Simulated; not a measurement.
Program: an electronic-structure code.

The input (input.yaml):

```yaml
crystal:
  periodic: [false, false, false]
  atoms:
    - { symbol: B, position_ang: [-0.804117, -1.450679, -1.553301] }
    - { symbol: Si, position_ang: [0.682727, -0.265316, -1.136332] }
    - { symbol: B, position_ang: [1.976233, -1.008251, 0.135147] }
    - { symbol: S, position_ang: [1.642631, -2.063621, 1.485016] }
    - { symbol: Si, position_ang: [-0.247465, 1.596477, -0.208281] }
    - { symbol: C, position_ang: [-1.113916, 1.244471, 1.42654] }
    - { symbol: H, position_ang: [-1.331397, -2.086758, -0.718279] }
    - { symbol: H, position_ang: [-1.24741, -1.547438, -2.635511] }
    - { symbol: H, position_ang: [1.348889, 0.183241, -2.341365] }
    - { symbol: H, position_ang: [3.106365, -0.721053, 0.031462] }
    - { symbol: H, position_ang: [0.293839, -2.205624, 1.324547] }
    - { symbol: H, position_ang: [0.77721, 2.591841, 0.025369] }
    - { symbol: H, position_ang: [-1.210069, 2.185649, -1.114859] }
    - { symbol: H, position_ang: [-0.426501, 0.811629, 2.164687] }
    - { symbol: H, position_ang: [-1.520191, 2.168356, 1.858453] }
    - { symbol: H, position_ang: [-1.949828, 0.544475, 1.301005] }
basis:
  gaussian: { orbitals: STO-3G }
hamiltonian:
  xc: b3lyp
neb:
  order_check: false
  images: 7
  f_tol: 0.03
  max_iterations: 8
  initial_path: linear
  final_atoms:
    - { symbol: B, position_ang: [-0.85500621, -1.39075856, -1.57862024] }
    - { symbol: Si, position_ang: [0.6736954, -0.26711228, -1.14328731] }
    - { symbol: B, position_ang: [1.93995824, -1.07782522, 0.11405625] }
    - { symbol: S, position_ang: [1.56722466, -2.14177633, 1.44686055] }
    - { symbol: Si, position_ang: [-0.19204925, 1.60724048, -0.17893279] }
    - { symbol: C, position_ang: [-1.06707655, 1.25261977, 1.45063466] }
    - { symbol: H, position_ang: [-1.40132902, -2.02491808, -0.75412242] }
    - { symbol: H, position_ang: [-1.30474801, -1.4514832, -2.66108153] }
    - { symbol: H, position_ang: [1.35461674, 0.17977453, -2.34072444] }
    - { symbol: H, position_ang: [3.0800529, -0.83153468, 0.01380741] }
    - { symbol: H, position_ang: [0.21436552, -2.23162517, 1.28421696] }
    - { symbol: H, position_ang: [0.86465709, 2.56456793, 0.07061201] }
    - { symbol: H, position_ang: [-1.13642843, 2.24360854, -1.07262741] }
    - { symbol: H, position_ang: [-1.44802135, 2.17997098, 1.89816786] }
    - { symbol: H, position_ang: [-1.92159035, 0.57749442, 1.31443354] }
```

Launched with:

```bash
$ dft run input.yaml --threads 1 --pin off --max-ram 2048MiB --backend cpu --events-out ev --progress --plain --runs-dir out
```

**Question.** What does the program answer?

**Answer.** The program refused the input.

```
Error: invalid value for `neb.final_atoms`: lists 15 atoms but crystal.atoms has 16 — the final endpoint must contain the same atoms in the same order
```

Timing: the B3LYP/STO-3G path search behind this (16 atoms in its input) lasted 0.03 s of wall time on one thread of Arm Neoverse V1. The host was shared, so the time is rough. The program was a development build.
